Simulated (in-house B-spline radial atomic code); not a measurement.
Inner levels of berkelium as electrons are removed. A shift is the extra binding of the orbital against the neutral atom ([Rn] 5f9 7s2). The density at the nucleus is averaged over the nuclear charge. Computed with a B-spline radial code for spherical atoms: Dirac-Hartree-Fock, average of the configuration, finite nuclei.

```csv
ion,configuration,shift of 2p3/2 (eV),shift of 4d5/2 (eV),shift of 4p3/2 (eV),radius of 2p3/2 (bohr),radius of 4d5/2 (bohr),radius of 4p3/2 (bohr),Σ<r²> (bohr²),change of density at nucleus (bohr⁻³)
Bk36+,[Kr] 4d10 4f14 5s1,1180.56,1092.33,1092.62,0.052698,0.32525,0.32236,4.3024,-10081.9
Bk37+,[Kr] 4d10 4f14,?,?,?,?,?,?,?,?
Bk38+,[Kr] 4d10 4f13,1318.38,1208.52,1209.47,0.052696,0.32259,0.32037,3.7867,-22039.2
Bk39+,[Kr] 4d10 4f12,1401.48,1276.4,1278.13,0.052698,0.32064,0.31892,3.6337,-21264.2
Bk40+,[Kr] 4d10 4f11,?,?,?,?,?,?,?,?
Bk41+,[Kr] 4d10 4f10,1572.15,1414.76,1417.94,0.052703,0.31678,0.31603,3.3431,-19626.6
```

Fill in the row of Bk37+.

shift of 2p3/2 (eV): 1236.78; shift of 4d5/2 (eV): 1141.53; shift of 4p3/2 (eV): 1141.65; radius of 2p3/2 (bohr): 0.052694; radius of 4d5/2 (bohr): 0.32455; radius of 4p3/2 (bohr): 0.3218; Σ<r²> (bohr²): 3.9453; change of density at nucleus (bohr⁻³): -22784.8.

Fill in the row of Bk40+.

shift of 2p3/2 (eV): 1486.07; shift of 4d5/2 (eV): 1345.14; shift of 4p3/2 (eV): 1347.62; radius of 2p3/2 (bohr): 0.052701; radius of 4d5/2 (bohr): 0.31871; radius of 4p3/2 (bohr): 0.31748; Σ<r²> (bohr²): 3.4859; change of density at nucleus (bohr⁻³): -20460.1.

Run times: 7 timed runs behind this took 0.81 to 2.5 s of wall time each (median 0.89 s), on one thread (processor not recorded).
